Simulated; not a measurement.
Reactions of H$_{3}$InOZn (`[OH][InH][ZnH]`).

Computed with an electronic-structure code on PBE0-D4/def2-TZVP structures; ΔE is electronic, products minus reactants. CCSD(T)/CBS is the MP2 limit (def2-TZVPP, def2-QZVPP) plus CCSD(T) − MP2 in def2-TZVPP, frozen cores. This one scheme is used for every species. DFT in def2-TZVPP. def2 core potentials past Kr. For Br, In outer-core shells are correlated without core-valence functions, which leaves a few kJ/mol of doubt a bond. Scalar relativity is left out up to krypton. One conformer a species, not always the lowest.

```json
{"reaction": "`[OH][InH][ZnH]` + NH₃ → `[NH2][InH][OH]` + `[ZnH2]`", "PBE0-D4 (kcal/mol)": "16.7", "CCSD(T)/CBS(def2) (kcal/mol)": "14.9"}
{"reaction": "`[OH][InH][ZnH]` + `CCCF` → `[OH][InH][F]` + `CC[CH2][ZnH]`", "PBE0-D4 (kcal/mol)": "-6.5", "CCSD(T)/CBS(def2) (kcal/mol)": "-10.0"}
{"reaction": "`[OH][InH][ZnH]` + `CCN(C)C` → `C[N](C)[InH][OH]` + `C[CH2][ZnH]`", "PBE0-D4 (kcal/mol)": "12.1", "CCSD(T)/CBS(def2) (kcal/mol)": "8.6"}
{"reaction": "`[OH][InH][ZnH]` + `BC([SiH3])Br` → `[OH][InH][Br]` + `B[CH]([SiH3])[ZnH]`", "PBE0-D4 (kcal/mol)": "-37.7", "CCSD(T)/CBS(def2) (kcal/mol)": "-38.9"}
{"reaction": "`[OH][InH][ZnH]` + `[SiH3]OCS` → `[SiH3]O[CH2][ZnH]` + `[OH][InH][SH]`", "PBE0-D4 (kcal/mol)": "-6.9", "CCSD(T)/CBS(def2) (kcal/mol)": "-8.5"}
{"reaction": "`[OH][InH][ZnH]` + `CCOCF` → `FC[O][ZnH]` + `C[CH2][InH][OH]`", "PBE0-D4 (kcal/mol)": "-5.1", "CCSD(T)/CBS(def2) (kcal/mol)": "-9.2"}
{"reaction": "`[OH][InH][ZnH]` + HBr → `[OH][InH][Br]` + `[ZnH2]`", "PBE0-D4 (kcal/mol)": "-14.6", "CCSD(T)/CBS(def2) (kcal/mol)": "-14.9"}
{"reaction": "`[OH][InH][ZnH]` + `CC(F)Cl` → `C[CH](F)[ZnH]` + `[OH][InH][Cl]`", "PBE0-D4 (kcal/mol)": "-12.1", "CCSD(T)/CBS(def2) (kcal/mol)": "-13.6"}
{"reaction": "`[OH][InH][ZnH]` + `OCS` → `[OH][InH][SH]` + `O[CH2][ZnH]`", "PBE0-D4 (kcal/mol)": "-5.4", "CCSD(T)/CBS(def2) (kcal/mol)": "-6.5"}
{"reaction": "`[OH][InH][ZnH]` + `OCF` → `FC[O][ZnH]` + `[OH][InH2]`", "PBE0-D4 (kcal/mol)": "3.7", "CCSD(T)/CBS(def2) (kcal/mol)": "1.6"}
```

Largest T1 diagnostic: 0.017, for `[OH][InH][F]`.

Wall-clock times of runs on species here (2 to 16 atoms): PBE0-D4/def2-TZVPP single point (27 runs), 0.46 to 9 s each on 2 to 4 threads, plus one NVIDIA H100 GPU for one of the runs; PBE0-D4/def2-TZVP vibrational analysis (20 runs), 3.5 s to 3.3 min each on 2 to 4 threads, plus one NVIDIA H100 GPU for 2 of the runs. They ran on various AMD EPYC, Arm Neoverse and Intel Xeon processors (where recorded). Some hosts and some GPUs were shared, so the times are rough. The program was a development build.
